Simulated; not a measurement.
The curium ion Cm2+, 94 electrons, occupied as [Rn] 5f8 (the NIST ground configuration).

Calculated with a radial shooting solver on a logarithmic mesh with Libxc functionals: Dirac Kohn-Sham, PBEsol, spin-unpolarised, spherical densities, point nucleus; open shells fill j = l - 1/2 first.

Energy parts (hartree):
part                       energy
total                 -31358.4309
kinetic                39488.5017
electron-nucleus      -81914.9597
Hartree                11578.9991
exchange-correlation    -510.9722

Orbitals (lengths in bohr, moments of r in powers of bohr; r(90%) holds 90 % of the orbital's charge):
\begin{tabular}{lrrrr}
orbital & occ. & eigenvalue (hartree) & r(90%) & small-component weight \\ \hline
1s1/2 & 2 & -4726.363 & 0.0238 & 1.41e-01 \\
2s1/2 & 2 & -897.5392 & 0.0839 & 3.36e-02 \\
2p1/2 & 2 & -866.3453 & 0.0724 & 3.37e-02 \\
2p3/2 & 4 & -692.0705 & 0.0868 & 2.79e-02 \\
3s1/2 & 2 & -229.9370 & 0.204 & 1.16e-02 \\
3p1/2 & 2 & -215.8172 & 0.196 & 1.15e-02 \\
3p3/2 & 4 & -175.2089 & 0.223 & 9.84e-03 \\
3d3/2 & 4 & -153.3487 & 0.199 & 9.74e-03 \\
3d5/2 & 6 & -145.3225 & 0.206 & 9.33e-03 \\
4s1/2 & 2 & -60.33623 & 0.428 & 4.28e-03 \\
4p1/2 & 2 & -53.90919 & 0.430 & 4.17e-03 \\
4p3/2 & 4 & -43.09143 & 0.482 & 3.52e-03 \\
4d3/2 & 4 & -33.01453 & 0.487 & 3.30e-03 \\
4d5/2 & 6 & -31.05703 & 0.502 & 3.15e-03 \\
4f5/2 & 6 & -17.78330 & 0.501 & 2.81e-03 \\
4f7/2 & 8 & -17.25481 & 0.509 & 2.74e-03 \\
5s1/2 & 2 & -13.98324 & 0.866 & 1.44e-03 \\
5p1/2 & 2 & -11.41062 & 0.904 & 1.33e-03 \\
5p3/2 & 4 & -8.71534 & 1.02 & 1.10e-03 \\
5d3/2 & 4 & -4.97736 & 1.15 & 8.89e-04 \\
5d5/2 & 6 & -4.57719 & 1.19 & 8.37e-04 \\
6s1/2 & 2 & -2.42813 & 1.94 & 3.43e-04 \\
6p1/2 & 2 & -1.68227 & 2.20 & 2.71e-04 \\
6p3/2 & 4 & -1.26307 & 2.57 & 1.97e-04 \\
5f5/2 & 6 & -0.63070 & 2.05 & 3.98e-04 \\
5f7/2 & 2 & -0.58273 & 2.14 & 3.76e-04 \\
\end{tabular}

The highest occupied level is 5f7/2 at -15.857 eV. The density falls to 0.001 e/bohr^3 at r = 3.67 bohr. Summed over all electrons, <r^2> = 55.46 bohr^2, which gives a Langevin (diamagnetic) susceptibility term of -43.9 x 10^-6 cm^3/mol.

Cost: the calculation behind this took 0.3 s of wall time on one thread (processor not recorded).
